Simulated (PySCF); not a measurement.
Predicted microwave data (PBE0/pcSseg-1 in PySCF (dipole) on a GFN2-xTB geometry, gas phase) for one isomer of C7H13N:

| Property | Result |
| --- | --- |
| Rotational constants | A = 3210, B = 2107, C = 1913 MHz |
| Dipole components | \|μa\| = 0.32 D, \|μb\| = 0.83 D, \|μc\| = 0.54 D |
| Inertial defect | -133.14 u·Å² |
| κ | -0.70 |

**Question.** Which candidate fits, each taken in the one conformer that was computed?
A. `[CH2:1]=[CH:2][C@@H:3]1[NH:4][CH2:5][C@@H:6]1[CH2:7][CH3:8]` with C1–C2–C3–N4 -136°, C5–C6–C7–C8 78°, C2–C3–N4–C5 -103°, C3–N4–C5–C6 -14°, N4–C5–C6–C7 135°, C2–C3–C6–C5 104°
B. `C[C@@H]1C[C@@H]2CC[C@H]1N2`
C. `[CH2:1]=[N:2][CH:3]1[CH2:4][CH2:5][CH2:6][CH2:7][CH2:8]1` with C1–N2–C3–C4 119°, N2–C3–C4–C5 63°, C3–C4–C5–C6 57°, C4–C5–C6–C7 -58°, C5–C6–C7–C8 59°
D. `[CH2:1]=[N:2][CH2:3][C:4]([CH3:5])=[C:6]([CH3:7])[CH3:8]` with C1–N2–C3–C4 113°, N2–C3–C4–C5 -102°

**Answer.** B. It is C[C@@H]1C[C@@H]2CC[C@H]1N2, an asymmetric top, point group C1. The candidates at the same level (rigid rotor, commonest isotopes):

| SMILES | A (MHz) | B (MHz) | C (MHz) | μa (D) | μb (D) | μc (D) | Δ (u·Å²) | point group | rotor |
| --- | --- | --- | --- | --- | --- | --- | --- | --- | --- |
| C=NC1CCCCC1 | 3406 | 1661 | 1418 | 0.80 | 0.00 | 0.92 | -96.24 | Cs | asymmetric top |
| C=NCC(C)=C(C)C | 3119 | 1378 | 1079 | 0.30 | 1.08 | 0.33 | -60.31 | C1 | asymmetric top |
| C=C[C@@H]1NC[C@@H]1CC | 2896 | 1513 | 1095 | 0.41 | 0.93 | 0.84 | -46.87 | C1 | asymmetric top |
| C[C@@H]1C[C@@H]2CC[C@H]1N2 | 3210 | 2107 | 1913 | 0.32 | 0.83 | 0.54 | -133.14 | C1 | asymmetric top |

`C=NCC(C)=C(C)C` has C 44 % too low; `C=C[C@@H]1NC[C@@H]1CC` has C 43 % too low; `C=NC1CCCCC1` has C 26 % too low. No structure here is proved a minimum.

Time and hardware: 4 timed runs behind this (PBE0/pcSseg-1 NMR shielding; inputs of 21 atoms) took 32 to 54 s of wall time each, on one thread of Intel Xeon Platinum 8375C (where recorded). Some hosts were shared with other jobs, which can slow a run.
